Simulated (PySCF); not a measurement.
One of the candidates below gave these computed data.

All candidates are C5H8O2.

| technique | computed result |
| --- | --- |
| Valence photoelectron | vertical ionisation energy: 9.00 eV [ΔSCF B3LYP/def2-SVPD] |
| Polarisability | 73.2 au [B3LYP/def2-SVPD] |
| Dipole | 3.38 D [B3LYP/def2-SVPD] |
| UV, strongest line | among the 10 lowest singlet transitions: S2 at 5.37 eV (231 nm, f = 0.322) [TDDFT B3LYP/def2-SVPD] |
| UV, first state | lowest singlet excitation: 3.94 eV (315 nm, f = 0.000) [TDDFT B3LYP/def2-SVPD] |
| Rotational structure | rotational constants A, B, C: 5.308, 1.694, 1.305 GHz [PBE0-D3(BJ)/def2-SVP] |
| Couplings | largest of the computed one-bond spin–spin couplings (means over like bonds): 13C–1H +154.8, 13C–1H +138.2 (×3), 13C–1H +133.5 (×3), 13C–13C +78.2, 17O–1H -73.6, 13C–13C +64.3, 13C–13C +49.8, 13C–13C +45.2 Hz [B3LYP/pcJ-1, spin–dipole term left out] |
| 13C NMR | chemical shifts (computed TMS as zero) by class: 196.2 (1 C), 178.6 (1 C), 101.4 (1 C), 32.8 (1 C), 22.1 (1 C) ppm [GIAO PBE0/pcSseg-1] |

The electronic properties come from PySCF, for the isolated species, density fitting. Levels stand in brackets. The structure is a single PBE0-D3(BJ)/def2-SVP conformer in the gas phase; no vibrational or solvent corrections. NMR values are class means; diastereotopic atoms form classes of their own.

**Question.** Which candidate is it?
A. `CC(=O)/C=C(\C)O`
B. `CC(=O)/C=C(/C)O`
C. `C=CCOC(C)=O`

**Answer.** A. It is `CC(=O)/C=C(\C)O`. Numbering: `[CH3:1][C:2](=[O:3])/[CH:4]=[C:5](\[CH3:6])[OH:7]`. Its formula, C5H8O2, gives 2 degrees of unsaturation: 0 rings and 2 π bonds in the structure found. 5 carbons fall into 5 classes; from least to most shielded: ketone carbonyl carbon [C2] (196.2 ppm), vinylic carbon bearing oxygen [C5] (178.6 ppm), alkene CH carbon [C4] (101.4 ppm), methyl carbon next to a carbonyl [C1] (32.8 ppm), allylic carbon [C6] (22.1 ppm). The couplings run between: +154.8 Hz, alkene CH carbon [C4] and its hydrogen; +138.2 Hz, allylic carbon [C6] and its hydrogen (with 2 like pairs); +133.5 Hz, methyl carbon next to a carbonyl [C1] and its hydrogen (with 2 like pairs); +78.2 Hz, alkene CH carbon [C4] and vinylic carbon bearing oxygen [C5]; -73.6 Hz, enol oxygen [O7] and its hydrogen; +64.3 Hz, ketone carbonyl carbon [C2] and alkene CH carbon [C4]; +49.8 Hz, vinylic carbon bearing oxygen [C5] and allylic carbon [C6]; +45.2 Hz, methyl carbon next to a carbonyl [C1] and ketone carbonyl carbon [C2]. S1 is mainly HOMO→LUMO (weight 0.93); the largest Löwdin shares of the orbital it empties are 0.62 on the ketone oxygen, 0.10 on the ketone carbonyl carbon, 0.09 on the methyl carbon next to a carbonyl and 0.09 on the alkene CH carbon, of the orbital it fills 0.26 on the vinylic carbon bearing oxygen, 0.21 on the ketone carbonyl carbon, 0.18 on the ketone oxygen and 0.10 on the alkene CH carbon. By its constants the optimised geometry is an asymmetric top.

The others, at the same levels:
- `C=CCOC(C)=O` fails: its computed 13C shifts are 173.4 (1 C), 140.4 (1 C), 132.5 (1 C), 65.3 (1 C), 21.6 (1 C) ppm and smallest rotational constant is 1.464 GHz (against 1.305 GHz).
- `CC(=O)/C=C(/C)O` fails: its computed 13C shifts are 204.1 (1 C), 187.7 (1 C), 100.7 (1 C), 29.3 (1 C), 23.6 (1 C) ppm, rotational constant A is 5.922 GHz (against 5.308 GHz) and smallest rotational constant is 1.363 GHz (against 1.305 GHz).

Each candidate is one conformer, not necessarily the lowest. The conformers computed, where there is a choice (atom-mapped SMILES and torsion angles):
- `[CH3:1][C:2](=[O:3])/[CH:4]=[C:5](\[CH3:6])[OH:7]`: C1–C2–C4–C5 -179°, H–O7–C5–C4 0°
- `[CH2:1]=[CH:2][CH2:3][O:4][C:5]([CH3:6])=[O:7]`: C1–C2–C3–O4 117°, C2–C3–O4–C5 -87°, C3–O4–C5–C6 177°
- `[CH3:1][C:2](=[O:3])/[CH:4]=[C:5](/[CH3:6])[OH:7]`: C1–C2–C4–C5 -179°, H–O7–C5–C4 0°

Wall times with 15 atoms in the input: PBE0/pcSseg-1 NMR shielding (3 runs), 17 to 29 s each; B3LYP/pcJ-1 indirect spin-spin coupling, 47 s; PBE0-D3(BJ)/def2-SVP geometry optimisation (3 runs), 68 s to 1.9 min each; TDDFT B3LYP/def2-SVPD, 2.5 min. They ran on one thread of Arm Neoverse V1 or Intel Xeon Platinum 8375C (where recorded). This isn't a like-for-like benchmark. Some hosts were shared with other jobs.
